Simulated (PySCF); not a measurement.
Which level of theory gave which numbers?

Species: Cu(CNMe)(SiH3), C2H6CuNSi (singlet state).
Structure used (PBE0-D3(BJ)/def2-SVP), in Å, numbered top down from 1:
```xyz
11
C2H6CuNSi angstrom
Cu     0.0386   -0.0190   -1.1531
C      0.0396   -0.0199    0.7308
N      0.0238   -0.0145    1.8958
C      0.0019   -0.0065    3.3022
H      0.2754    0.9915    3.6737
H      0.7170   -0.7456    3.6908
H     -1.0063   -0.2589    3.6608
Si     0.0093   -0.0070   -3.4633
H      1.3178    0.3660   -4.1184
H     -0.9776    0.9552   -4.0805
H     -0.3415   -1.3267   -4.1079
```

The closed-shell ground state was solved 3 times with PySCF (density fitting, gas phase), always in the pcSseg-1 (pcSseg-2 on Cu) basis (178 functions), with these functionals: B3LYP, PBE and PBE0.

```tsv
row	total energy (Eh)	HOMO (eV)	LUMO (eV)	dipole (D)
P	-2064.0555	-5.98	-1.14	10.42
Q	-2064.6750	-5.81	-1.36	10.27
R	-2064.0408	-5.12	-2.06	9.74
```

**Question.** Which functional belongs to which row?

**Answer.** P = PBE0, Q = B3LYP, R = PBE. By rising HOMO–LUMO gap: PBE (GGA) 3.06 eV; B3LYP (global hybrid, 20 % exact exchange) 4.45 eV; PBE0 (global hybrid, 25 % exact exchange) 4.84 eV. Total energies of different functionals aren't bounds to one another; each is stationary for its own functional.

Wall-clock times with 11 atoms in the input: B3LYP/pcSseg-1 Cu:pcSseg-2 NMR shielding, 10 s; PBE0/pcSseg-1 Cu:pcSseg-2 NMR shielding, 17 s; PBE/pcSseg-1 Cu:pcSseg-2 NMR shielding, 21 s. They ran on one thread of AMD EPYC 9R45. Each time covers all that its run computed. The hosts were shared with other jobs.
